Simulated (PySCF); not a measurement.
Isomers of C8H14OSi, one GFN2-xTB conformer each. Single-point energies are computed at PBE0/pcSseg-1 (PySCF, gas phase, no added dispersion term), electronic only.

Question: Rank them by PBE0/pcSseg-1 energy, lowest first (kJ/mol).
A. `[CH2:1]=[C:2]([CH3:3])[C@@H:4]1[CH2:5][C@@H:6]([CH:7]=[O:8])[CH2:9][SiH2:10]1` with C1–C2–C4–C5 6°, C5–C6–C7–O8 88°, C2–C4–C5–C6 -162°, C4–C5–C6–C7 -64°, C5–C6–C9–Si10 -42°, C6–C9–Si10–C4 19°
B. `[SiH3:1][O:2]/[C:3]1=[CH:4]/[CH2:5][CH2:6]/[CH:7]=[CH:8]\[CH2:9][CH2:10]1` with Si1–O2–C3–C4 1°, C3–C4–C5–C6 73°, C4–C5–C6–C7 -103°, C5–C6–C7–C8 73°, C7–C8–C9–C10 -73°
C. `[CH2:1]=[C:2]([CH3:3])[C@@:4]1([SiH3:5])[CH2:6][C@H:7]1[C:8]([CH3:9])=[O:10]` with C1–C2–C4–Si5 79°, C6–C7–C8–C9 -159°
D. `[CH2:1]=[CH:2][CH2:3][C:4](=[O:5])/[CH:6]=[CH:7]/[SiH:8]([CH3:9])[CH3:10]` with C1–C2–C3–C4 -110°, C2–C3–C4–O5 -107°, C3–C4–C6–C7 -179°, C6–C7–Si8–C9 131°
E. `[CH:1]#[C:2][Si@:3]1([CH3:4])[CH2:5][C@H:6]([O:7][CH2:8][CH3:9])[CH2:10]1` with C5–C6–O7–C8 175°, C6–O7–C8–C9 -174°, C2–Si3–C5–C6 -120°, Si3–C5–C6–O7 133°, C5–C6–C10–Si3 -11°, C2–Si3–C10–C6 121°
F. `CC(C)(C)c1coc([SiH3])c1`
G. `[CH2:1]=[CH:2][CH2:3][C:4]1=[CH:5][C@H:6]([CH3:7])[SiH2:8][O:9][CH2:10]1` with C1–C2–C3–C4 122°, C2–C3–C4–C5 100°, C4–C5–C6–C7 159°, C5–C6–Si8–O9 -40°, C6–Si8–O9–C10 29°, Si8–O9–C10–C4 -1°
H. `[CH2:1]=[C:2]([CH:3]=[O:4])[SiH2:5][CH:6]1[CH2:7][CH2:8][CH2:9][CH2:10]1` with C1–C2–C3–O4 177°, C1–C2–Si5–C6 4°, C2–Si5–C6–C7 -173°, Si5–C6–C7–C8 -167°, C6–C7–C8–C9 31°, C7–C8–C9–C10 -7°, C8–C9–C10–C6 -19°
I. `[CH3:1][C:2]#[C:3][SiH2:4][O:5][CH2:6]/[CH:7]=[CH:8]/[CH2:9][CH3:10]` with C3–Si4–O5–C6 -57°, Si4–O5–C6–C7 179°, O5–C6–C7–C8 125°, C7–C8–C9–C10 118°

Answer: G (0.0), F (9.5), H (27.6), A (28.0), D (28.1), B (34.8), I (89.4), C (94.4), E (140.0).

As drawn, the lowest has an Si–O bond and a C=C bond outside aromatic rings, which the highest lacks; the highest has a four-membered ring and a C≡C bond, which the lowest lacks. Neighbours about 10 kJ/mol apart or less (C=CCC1=C[C@H](C)[SiH2]OC1 and CC(C)(C)c1coc([SiH3])c1; C=C(C=O)[SiH2]C1CCCC1 and C=C(C)[C@@H]1C[C@@H](C=O)C[SiH2]1; C=C(C)[C@@H]1C[C@@H](C=O)C[SiH2]1 and C=CCC(=O)/C=C/[SiH](C)C; C=CCC(=O)/C=C/[SiH](C)C and [SiH3]O/C1=C/CC/C=C\CC1; others) can change places with a better method, another conformer or zero-point energy. GFN2-xTB itself gives, in the same order: 53.5, 42.8, 182.8, 170.3, 291.5, 0.0, 157.8, 187.0, 355.7. GFN2-xTB puts [SiH3]O/C1=C/CC/C=C\CC1 lowest instead; measured from each level's own lowest isomer, the values differ by up to 263.4 kJ/mol (C=CCC(=O)/C=C/[SiH](C)C: 291.5 against 28.1).

Question: Which frontier levels, dipoles and rotational constants go with these structures?

Answer: 
| SMILES | HOMO (eV, PBE0/pcSseg-1) | LUMO (eV) | dipole (D) | A, B, C (MHz) |
| --- | --- | --- | --- | --- |
| C=CCC1=C[C@H](C)[SiH2]OC1 | -6.90 | -0.12 | 1.48 | 1918, 701.6, 585.4 |
| CC(C)(C)c1coc([SiH3])c1 | -6.54 | -0.09 | 1.26 | 2641, 584.5, 537.6 |
| C=C(C=O)[SiH2]C1CCCC1 | -7.56 | -1.94 | 3.42 | 2732, 549.0, 488.7 |
| C=C(C)[C@@H]1C[C@@H](C=O)C[SiH2]1 | -6.83 | -0.91 | 2.08 | 1921, 818.9, 764.3 |
| C=CCC(=O)/C=C/[SiH](C)C | -7.07 | -1.87 | 2.49 | 1865, 470.2, 419.5 |
| [SiH3]O/C1=C/CC/C=C\CC1 | -6.33 | 0.25 | 0.42 | 2292, 662.1, 558.4 |
| CC#C[SiH2]OC/C=C/CC | -7.22 | -0.12 | 2.05 | 2896, 319.8, 295.0 |
| C=C(C)[C@@]1([SiH3])C[C@H]1C(C)=O | -6.82 | -0.54 | 2.20 | 1488, 918.8, 754.5 |
| C#C[Si@]1(C)C[C@H](OCC)C1 | -7.08 | -0.04 | 1.32 | 2126, 541.0, 479.7 |

Timing: 9 timed runs behind this (PBE0/pcSseg-1 NMR shielding; inputs of 24 atoms) took 64 s to 4.1 min of wall time each (median 2.2 min), on one thread of various Arm Neoverse and Intel Xeon processors (where recorded). Some hosts were shared with other jobs.
